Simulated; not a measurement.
System: Si₂NH₅, charge 0, singlet. No result for the triplet is given here. Si2NH5 (SMILES N[Si][SiH3]).
B3LYP-D3(BJ)/def2-TZVP minimum from the program:
```
Si
H 1 1.4888
H 1 1.4888 2 106.65
H 1 1.4935 2 107.49 3 115.03
Si 1 2.4224 2 111.18 3 -121.35
N 5 1.7158 1 95.10 2 -120.67
H 6 1.0103 5 127.14 1 0.00
H 6 1.0104 7 111.66 5 180.00
```
Charge 0, spin multiplicity 1.

Total energies in cc-pV(D+d)Z, 18 correlated electrons, 11 frozen orbitals. Open shells are spin-unrestricted; no spin-orbit coupling. Correlated methods leave the cores frozen. No relativity. The restricted determinant of H5NSi2 (N[Si][SiH3], singlet) is stable towards broken spin symmetry.

```
method    program  energy (Eh)  minus CCSDT(Q) (mEh)
--------  -------  -----------  --------------------
HF        unnamed   -635.21441                426.60
MP2       unnamed   -635.57558                 65.43
CCSD      unnamed   -635.62619                 14.82
CCSD(T)   unnamed   -635.63861                  2.40
CCSDT(Q)  unnamed   -635.64101                  0.00
```

Rough core times of the program's runs on a shared machine: CCSD(T) under 20 s, CCSDT(Q) 7 min.
